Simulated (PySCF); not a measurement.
Structure revision by computed shifts

A compound C6H10FN3 gives the data below (simulated from a calculation) and was assigned the structure `CC(C)(C)n1nncc1F`.

13C{1H} NMR (computed): δ 168.9 (C), 118.5 (C), 51.6 (CH), 25.8 (CH3, 2C), 8.3 (CH3).

1H NMR (400 MHz, computed): δ 4.13 (sept, 1H), 2.28 (s, 3H), 1.68 (d, 6H).

PySCF calculation with shieldings: GIAO PBE0/pcSseg-1 and geometry: GFN2-xTB; non-relativistic, in vacuum, one averaged value for each set of equivalent atoms, one conformer.

Referencing at the same level of theory: 1H and 13C vs TMS.

Q: Compare with the shifts computed for the proposed structure, pairing carbons in order of shift.

A: Mapped SMILES: `[CH3:1][C:2]([CH3:3])([CH3:4])[n:5]1[n:6][n:7][cH:8][c:9]1[F:10]`. Each H is labelled by its parent atom.

```json
{"atom": "C9", "computed for proposal": "166.6", "given list": "168.9", "difference": "-2.3"}
{"atom": "C8", "computed for proposal": "120.4", "given list": "118.5", "difference": "+1.9"}
{"atom": "C2", "computed for proposal": "57.5", "given list": "51.6", "difference": "+5.9"}
{"atom": "C1", "computed for proposal": "30.0", "given list": "25.8", "difference": "+4.2"}
{"atom": "C3", "computed for proposal": "30.0", "given list": "25.8", "difference": "+4.2"}
{"atom": "C4", "computed for proposal": "30.0", "given list": "8.3", "difference": "+21.7"}
```

The rms difference is 9.6 ppm and the largest +21.7 ppm at C4 (methyl carbon). The proposal also would give 4 carbon signals, not 5. The carbon types in order of shift don't match either: C, CH, C, CH3, CH3, CH3 for the proposal against C, C, CH, CH3, CH3, CH3 in the data. The proposal doesn't fit.

Q: Which isomer fits?

A: SMILES Cc1c(F)nnn1C(C)C.

Carbon types of the structure: 2 × C, 1 × CH, 3 × CH3, which accounts for all hydrogens. δC 168.9: aromatic carbon bearing fluorine; the electronegative substituent deshields the carbon that carries it. δC 118.5: substituted aromatic carbon next to a ring nitrogen. δC 25.8: methyl carbon; aliphatic region, no heteroatom directly attached. δC 8.3: methyl carbon on an aromatic ring; a saturated carbon with 1 carbon neighbour and no heteroatom attached.

Other isomers checked: CC(C)(C)n1cc(F)nn1 (rms 11.3 ppm).

The shifts were computed for this structure.

Splittings by 19F in the carbon and heteronuclear signals aren't shown, as no couplings were computed. Shifts are as computed. Against solution values, carbons near 30 ppm lie about +3 ppm off and those near 130 ppm about +5 ppm. Of 1211 compounds with measured shifts, 218 miss one by over three times the rms of a fit or turn the order of signals round; such compounds aren't used in these exercises. No couplings were computed; multiplicities are counted from neighbouring protons, with m where these are inequivalent, close in shift, in a saturated or five-membered ring or joined by F or P, and br s for small geminal =CH2 splittings.

Cost: 3 timed runs behind this (PBE0/pcSseg-1 NMR shielding; inputs of 20 atoms) took 1.8 to 2.4 min of wall time each, on one thread (processor not recorded).
